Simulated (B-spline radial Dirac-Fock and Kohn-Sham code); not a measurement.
Photoabsorption cross section of Ra by shell

System: neutral radium, configuration [Rn] 7s2.

Input file task.json (cfg lists n, l and occupation; rrms is the nuclear radius in fm):

```json
{"items": [{
  "Z": 88,
  "q": 0,
  "cfg": [[1, 0, 2], [2, 0, 2], [2, 1, 6], [3, 0, 2], [3, 1, 6], [3, 2, 10], [4, 0, 2], [4, 1, 6], [4, 2, 10], [4, 3, 14], [5, 0, 2], [5, 1, 6], [5, 2, 10], [6, 0, 2], [6, 1, 6], [7, 0, 2]],
  "A": 226,
  "rrms": 5.7211,
  "do": ["binding", "quiet", "photo", "scan"],
  "hv": [21.22, 40.81, 60, 80, 100, 150, 200, 300, 400, 600, 800, 1000, 1253.6, 1486.9, 2000, 2984.4, 4000, 5414.7, 6000, 8047.8, 9251.7, 12000, 15000, 17479.3, 22162.9, 30000, 40000, 59318.2, 80000, 100000, 150000, 200000]
}]}
```

Run with: `python xray_run.py task.json out`

Method: the independent-particle Dirac-Slater model, thresholds from Dirac-Fock. Computed with an atomic code on a B-spline grid.

Computed thresholds (eV): K 103916.7, L1 19246.4, L2 18491.7, L3 15452.3, M1 4837.3, M2 4497.9, M3 3799.5, M4 3258.2, M5 3115.5, N1 1223.2, N2 1072.1, N3 892.8, N4 649.2, N5 615.9, N6 294.8, N7 286.9, O1 265.2, O2 206.9, O3 168.0, O4 80.26, O5 74.67, P1 42.33, P2 24.78, P3 18.80, Q1 4.35.

```
photon energy (eV)  total (b)  K (%)  L (%)  M (%)  N (%)  O (%)  P (%)  Q (%)  tabulated (b)
             40.81  4.672e+06      –      –      –      –      –   99.4    0.6              –
                60  1.544e+06      –      –      –      –      –   99.0    1.0              –
                80  1.684e+07      –      –      –      –   95.8    4.1    0.1              –
               100  1.052e+07      –      –      –      –   96.1    3.8    0.1              –
               150  1.586e+06      –      –      –      –   88.3   11.3    0.4              –
               200     831100      –      –      –      –   85.9   13.6    0.5              –
               300     794800      –      –      –   26.3   65.2    8.2    0.3              –
               400  3.697e+06      –      –      –   87.0   11.8    1.2    0.0              –
               600  4.042e+06      –      –      –   91.1    8.2    0.7    0.0              –
               800  3.164e+06      –      –      –   91.6    7.8    0.6    0.0              –
              1000  2.328e+06      –      –      –   91.4    8.1    0.6    0.0      2.323e+06
            1253.6  1.584e+06      –      –      –   90.7    8.7    0.6    0.0              –
            1486.9  1.132e+06      –      –      –   89.9    9.4    0.6    0.0      1.122e+06
              2000     610900      –      –      –   88.5   10.7    0.7    0.0         603800
            2984.4     251300      –      –      –   86.7   12.4    0.9    0.0         249000
              4000     510900      –      –   74.9   21.4    3.4    0.3    0.0         509400
            5414.7     269200      –      –   76.9   19.4    3.3    0.3    0.0         267200
              6000     209200      –      –   76.9   19.4    3.4    0.3    0.0         207800
            8047.8     100500      –      –   76.6   19.4    3.6    0.4    0.0          99980
            9251.7      70690      –      –   76.4   19.4    3.7    0.4    0.0          70200
             12000      36330      –      –   76.3   19.4    3.9    0.4    0.0          36020
             15000      20330      –      –   76.1   19.4    4.0    0.5    0.0          20260
           17479.3      32780      –   58.4   31.6    8.1    1.7    0.2    0.0          32670
           22162.9      28730      –   74.5   19.3    5.0    1.1    0.1    0.0          28710
             30000      13140      –   75.1   18.8    4.9    1.1    0.2    0.0          13160
             40000       6149      –   75.4   18.5    4.8    1.1    0.2    0.0           6156
           59318.2       2139      –   75.6   18.3    4.8    1.1    0.2    0.0           2141
             80000      950.2      –   75.7   18.2    4.8    1.1    0.2    0.0          951.3
            100000      517.3      –   75.8   18.2    4.8    1.1    0.2    0.0          517.9
            150000      796.8   78.5   16.3    3.9    1.0    0.2    0.0    0.0          805.3
            200000      377.2   79.1   15.8    3.8    1.0    0.2    0.0    0.0          380.5
```

Tabulated values: Elam, Ravel and Sieber (2002) photoabsorption table (xraylib 4.2).

**Question.** With what power of the photon energy does the total fall between 150000 and 200000 eV?

**Answer.** As E^-2.60. The non-relativistic Born limit for an s electron far above threshold is E^-3.5; near threshold and at relativistic energies the fall is slower.
